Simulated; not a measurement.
The numbers below are computed, except where a source is named.
Species: Rn15+. Configuration: [Xe] 4f14 5d3 (the NIST ground configuration).

Code: a radial shooting solver on a logarithmic mesh with Libxc functionals. Model: non-relativistic Kohn-Sham, LDA (Slater exchange, Perdew-Wang correlation), spin-unpolarised, spherical densities, point nucleus; relativity is left out, which matters for an element this heavy.

Energy parts (hartree):
part                       energy
total                 -21789.0816
kinetic                21783.0402
electron-nucleus      -51035.7775
Hartree                 7834.4117
exchange-correlation    -370.7560

Orbitals (lengths in bohr, moments of r in powers of bohr):
| orbital | occ. | eigenvalue (hartree) | <r^4> |
|---|---|---|---|
| 1s | 2 | -3215.583 | 4.312e-07 |
| 2s | 2 | -557.3706 | 0.00006827 |
| 2p | 6 | -538.3426 | 0.00004247 |
| 3s | 2 | -143.9868 | 0.002249 |
| 3p | 6 | -134.8011 | 0.001965 |
| 3d | 10 | -117.6071 | 0.001275 |
| 4s | 2 | -41.65728 | 0.04590 |
| 4p | 6 | -37.53422 | 0.04797 |
| 4d | 10 | -29.87465 | 0.05205 |
| 4f | 14 | -19.36892 | 0.06016 |
| 5s | 2 | -15.59748 | 0.7612 |
| 5p | 6 | -14.01583 | 0.9019 |
| 5d | 3 | -11.23533 | 1.320 |

The highest occupied level is 5d at -305.73 eV. Summed over all electrons, <r^2> = 15.68 bohr^2, which gives a Langevin (diamagnetic) susceptibility term of -12.4 x 10^-6 cm^3/mol. The density falls to 0.001 e/bohr^3 at r = 2.02 bohr.

Timing: the run behind this took 0.11 s of wall time on one thread (processor not recorded).
